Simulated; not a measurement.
Ag+, 46 electrons, occupied as [Kr] 4d9 5d1 (not the ground configuration). All-electron calculation, scalar-relativistic Kohn-Sham, PW91, spin-polarised, spherical densities, finite nucleus; open shells are filled with parallel spins first (spin-orbit coupling, left out, can overturn this in heavy ions); Fermi nuclear charge, rms radius 4.5454 fm. Program: a radial shooting solver on a logarithmic mesh with Libxc functionals.

Local quantities along the radius. ELF = 1/(1 + alpha^2) is the electron localisation function; alpha = (tau - tau_W)/tau_unif compares the Pauli kinetic energy density with that of the uniform gas (summed over spins). tau is taken from the large components.

```
   r/bohr * ELF (the largest magnitude, 0.999, reaches the edge; | marks zero)
 0.001069 |                                                      *
 0.001244 |                                                      *
  0.00146 |                                                      *
   0.0017 |                                                      *
 0.001979 |                                                      *
 0.002322 |                                                      *
 0.002703 |                                                      *
 0.003147 |                                                      *
 0.003693 |                                                      *
   0.0043 |                                                      *
 0.005006 |                                                      *
 0.005874 |                                                      *
 0.006838 |                                                      *
 0.008025 |                                                      *
 0.009342 |                                                      *
  0.01088 |                                                      *
  0.01276 |                                                      *
  0.01486 |                                                     *
   0.0173 |                                                     *
   0.0203 |                                                   *
  0.02363 |                                                *
  0.02751 |                                         *
  0.03228 |                               *
  0.03758 |                      *
  0.04375 |                 *
  0.05134 |                 *
  0.05977 |                      *
  0.06958 |                              *
  0.08166 |                                      *
  0.09506 |                                         *
   0.1107 |                                        *
   0.1299 |                                 *
   0.1512 |                       *
   0.1774 |                *
   0.2065 |                  *
   0.2405 |                            *
   0.2822 |                                      *
   0.3285 |                                         *
   0.3824 |                                        *
   0.4488 |                             *
   0.5225 |             *
   0.6082 |         *
   0.7138 |                     *
   0.8309 |                                    *
   0.9673 |                                         *
    1.135 |                                        *
    1.322 |                                  *
    1.538 |                          *
    1.805 |                *
    2.102 |        *
    2.447 |   *
    2.871 |*
    3.343 |*
    3.923 |*
    4.567 |  *
    5.316 |    *
    6.239 |    *
    7.263 |  *
    8.455 | *
    9.922 |*
    11.55 *
    13.45 *
    15.78 *
```

On this mesh the ELF has minima near r = 0.044, 0.18, 0.61, 3.3 bohr, which separate the shells, and maxima near 0.095 (0.76), 0.33 (0.77), 0.97 (0.76).

Self-consistent cycle (total energy in hartree, residual of the potential): 1: -5313.720528, 5e+00; 2: -5315.435174, 2e+00; 3: -5315.853317, 5e-01; 4: -5315.871663, 2e-01; 5: -5315.877771, 2e-02; 6: -5315.877687, 3e-03; 7: -5315.877670, 2e-03; 8: -5315.877670, 7e-04; 9: -5315.877670, 6e-04; 10: -5315.877671, 2e-04; 11: -5315.877673, 3e-05; 12: -5315.877673, 2e-06; 13: -5315.877673, 5e-06; 14: -5315.877673, 2e-06; 15: -5315.877673, 4e-07; 16: -5315.877673, 2e-07; 17: -5315.877673, 6e-08; 18: -5315.877673, 3e-08; 19: -5315.877673, 4e-08; 20: -5315.877673, 5e-09.

Run time: the calculation behind this took 0.35 s on one thread (processor not recorded).
